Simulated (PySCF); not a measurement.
Correlation energy of Hg²⁺ (mercury, charge +2)

[Xe] 4f14 5d10, closed-shell 1S. Calculation: PySCF 2.14, in aug-cc-pwCVTZ-PP with ECP60MDF (8s8p7d4f3g, 122 functions); scalar relativity through the core potential. Frozen: 5s2 5p6; 10 electrons correlated.

| level | correlation energy (mhartree) |
| --- | --- |
| CCSD | -323.70 |
| (T) | -10.80 |
| CCSD(T) | -334.50 |

Diagnostics: T1 = 0.00095, D1 = 0.0013, largest double amplitude 0.016.

Problem. Is a single reference adequate?

Solution. Yes, within this model without spin-orbit coupling: T1 lies below 0.03 and no double amplitude reaches 0.07.

The PySCF run behind this needed 16 s of wall time on 2 threads of Arm Neoverse V1. The host was shared with other jobs, which can slow a run. Work shared with other runs, such as the integrals, isn't counted.
